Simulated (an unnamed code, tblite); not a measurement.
Cost and result up the ladder for C₁₃H₃₀Si₁₃, a nanocrystal cut from zinc blende SiC (hydrogen-capped) (56 atoms). Total charge 0; singlet. Geometry: PBE-D4/def2-SVP.

```xyz
56

Si    0.2853   -0.1268   -2.3589
Si   -0.5537    2.7868   -1.6370
Si   -2.6708    0.7821   -2.7775
Si   -1.9670   -1.2396   -0.5065
Si   -2.8130    1.6705    0.2212
Si    2.4022    1.8628   -1.2297
Si    3.2354   -1.0647   -1.9641
Si    0.9869   -2.1631   -0.0995
Si    3.1057   -0.1796    1.0365
Si    0.1457    0.7400    0.6216
Si   -2.1109   -0.3671    2.4823
Si    0.8517   -1.2932    2.8903
Si   -1.2682   -3.2898    1.7402
C    -0.8540    1.3263   -2.8189
C     2.1135    0.3986   -2.4100
C     1.2680    3.3025   -1.7095
C    -0.1395   -0.7089   -0.5954
C    -0.9870    2.1847    0.1123
C    -3.0614    0.2357   -1.0033
C    -2.3567   -1.8100    1.2666
C    -3.2158    1.0872    1.9783
C     1.9760    1.2584    0.5206
C     2.8012   -1.5972   -0.1958
C     0.5383   -2.7152    1.6655
C     2.6643   -0.7512    2.7881
C    -0.2833    0.1422    2.3789
H     0.0638   -1.2630   -3.3300
H    -1.4440    3.9468   -2.0187
H    -2.9025   -0.3553   -3.7424
H    -3.5716    1.9222   -3.1878
H    -2.2051   -2.3839   -1.4640
H    -3.6999    2.8322   -0.1633
H     3.8503    2.2913   -1.2891
H     3.0188   -2.2071   -2.9266
H     4.6877   -0.6609   -2.0510
H     0.7708   -3.3144   -1.0539
H     4.5525    0.2528    0.9733
H    -2.4421   -0.8177    3.8863
H     0.5155   -1.7418    4.2938
H    -1.4957   -4.4378    0.7868
H    -1.6105   -3.7726    3.1292
H    -0.6026    1.6470   -3.8559
H     2.3499    0.7241   -3.4491
H     1.5184    3.6514   -2.7354
H     1.4410    4.1595   -1.0221
H    -0.8133    3.0227    0.8269
H    -4.1250   -0.0933   -0.9588
H    -3.4238   -2.1286    1.2997
H    -4.2843    0.7844    2.0371
H    -3.0752    1.9281    2.6923
H     2.1315    2.1020    1.2328
H     3.4474   -2.4605    0.0844
H     1.1958   -3.5729    1.9365
H     3.3252   -1.5950    3.0847
H     2.8481    0.0760    3.5084
H    -0.1137    0.9927    3.0795
```

The unnamed code on 2 threads of AMD EPYC 7R13 on a shared host and a share (18 GiB) of an NVIDIA H100 80GB HBM3. Times are rough, summed over both states, and most runs start from the orbitals of an earlier one. PBE0-D4/def2-SVP serves as the yardstick here, not as an exact answer. The other state is a doublet.

The xTB rows come from tblite. Single mean-field runs in def2-SVP are fitted with def2-universal-jkfit.

Run but left out: PBE-D4/def2-SVP (charge +1 doublet: an occupied level 0.07 eV above an empty one).

Raw xTB energies of ions are shifted by several eV.

| level | functions | vertical IE (eV) | difference from PBE0-D4/def2-SVP (eV) |
| --- | --- | --- | --- |
| GFN1-xTB | 229 | 11.78 | 3.29 |
| r2SCANh-D4/def2-SVP (with forces) | 566 | 8.28 | -0.21 |
| GFN2-xTB | 199 | 11.17 | 2.68 |
| PBE0-D4/def2-SVP | 566 | 8.49 | 0.00 |

**Question.** Estimate how long each takes.

**Answer.** r2SCANh-D4/def2-SVP (with forces) 41 s; PBE0-D4/def2-SVP 48 s. On shared hardware such times vary by a factor of up to 3.

Wall time of the runs with 56 atoms in the input: r2SCANh-D4/def2-SVP single point in the unnamed code (2 runs), 14 to 27 s each on one NVIDIA H100 GPU, with 2 threads; PBE0-D4/def2-SVP single point in the unnamed code (2 runs), 12 to 36 s each on one NVIDIA H100 GPU, with 2 threads. They ran on 2 threads of AMD EPYC 7R13, plus one NVIDIA H100 GPU. The times give a sense of scale, and aren't a controlled comparison. The machines and some GPUs were shared, and the unnamed code was a development build.
